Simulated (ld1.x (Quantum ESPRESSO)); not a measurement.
Configuration tests for O (Z = 8) (ultrasoft)

* Element: oxygen
* Generator: ld1.x (Quantum ESPRESSO) 7.5
* Type: ultrasoft
* Functional: LDA (PZ)
* Relativity: scalar-relativistic
* Frozen core: [He]
* Valence charge: 6
* Reference configuration: 2s2 2p4
* Partial waves: 2s (bound): rcut 0.75, rcutus 0.95 bohr; 2s channel at -1.2 Ry: rcut 0.75, rcutus 0.95 bohr; 2p (bound): rcut 0.90, rcutus 1.10 bohr; 2p channel at 1.4 Ry: rcut 0.90, rcutus 1.10 bohr; 3d channel at 0.1 Ry: rcut 1.00, rcutus 1.20 bohr; 3d channel at 2.55 Ry: rcut 1.00, rcutus 1.20 bohr
* Local potential: all-electron potential smoothed inside 0.80 bohr (lloc = -1)
* Core correction: none
* Augmentation charge: PSQ, inside the norm-conserving radii

Energies are relative to the spin-unpolarised reference configuration 2s2 2p4; without spin polarisation the order of configurations can differ from experiment. Not all tests gave a result: test run stopped at test 8 of 9 (negative rho). The frozen-core shift is the all-electron ΔE with the core orbitals held at their reference shape minus the fully relaxed ΔE.

Its overlap operator is not positive definite in a basis up to 400 Ry (lowest eigenvalue d -2.43), so the file is unfit for use: the generalised eigenproblem breaks down once the basis is large enough, and its test numbers describe a broken file.

| valence configuration | charge | ΔE all-electron (eV) | error AE − PS (meV) | frozen-core shift (meV) |
| --- | --- | --- | --- | --- |
| 2s2 2p3 | +1 | 16.584 | -31 | +0.1 |
| 2s2 2p2 | +2 | 50.292 | -183 | +1.3 |
| 2s2 2p1 | +3 | 104.255 | -477 | +7.3 |
| 2s2 2p0 | +4 | 181.211 | -694 | +28 |
| 2s2 2p4.3 | -0.3 | -2.174 | -0.9 | 0.0 |
| 2s1 2p4 | +1 | 31.422 | +6.5 | +0.7 |
| 2s1 2p5 | 0 | 14.584 | -11 | +0.5 |

Levels in the configuration 2s2 2p1:

```json
{"level": "2s", "all-electron (eV)": "-79.102", "pseudo (eV)": "-79.255"}
{"level": "2p", "all-electron (eV)": "-65.038", "pseudo (eV)": "-65.361"}
```

The ghost test of this file was not conclusive.

Time and hardware: the run behind this needed 2.5 s of wall time on one thread (processor not recorded).
